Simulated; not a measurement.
The numbers below are computed, except where a source is named.
The gallium ion Ga3+, 28 electrons, occupied as [Ar] 3d10.

Code: a radial shooting solver on a logarithmic mesh with Libxc functionals. Model: scalar-relativistic Kohn-Sham, LDA (Slater exchange, Perdew-Wang correlation), spin-unpolarised, spherical densities, finite nucleus; Fermi nuclear charge, rms radius 3.9973 fm.

Energy parts (eV):
total: -52761.356
kinetic: 53638.583
electron-nucleus: -126288.291
Hartree: 21842.725
exchange-correlation: -1954.373

Orbitals (lengths in bohr, moments of r in powers of bohr; <r^-3> diverges for s and p1/2; r(max) is where P^2 peaks; r(90%) holds 90 % of the orbital's charge):
orbital  occ.  eigenvalue (eV)   r(max)   <r^-3>  r(90%)
1s          2        -10244.82  0.03183        -  0.0870
2s          2        -1293.580   0.1827        -   0.338
2p          6        -1131.808   0.1464    889.6   0.312
3s          2        -181.2014   0.5652        -   0.979
3p          6        -132.4185   0.5670    118.1    1.05
3d         10         -52.8505   0.5310    11.96    1.34
4s          0         -36.7027    1.703        -    2.83
4p          0         -27.1691    1.960    10.84    3.33
4d          0         -14.8749    2.868   0.8841    4.92
4f          0          -8.2230    4.623  0.01728    7.83

The highest occupied level is 3d at -52.851 eV. The electron density at the nucleus is 2.838e+04 e/bohr^3 (large components only). The density falls to 0.001 e/bohr^3 at r = 2.58 bohr. Summed over all electrons, <r^2> = 12.58 bohr^2, which gives a Langevin (diamagnetic) susceptibility term of -9.96 x 10^-6 cm^3/mol.

The run behind this took 2.1 s (wall time) on one thread (processor not recorded).
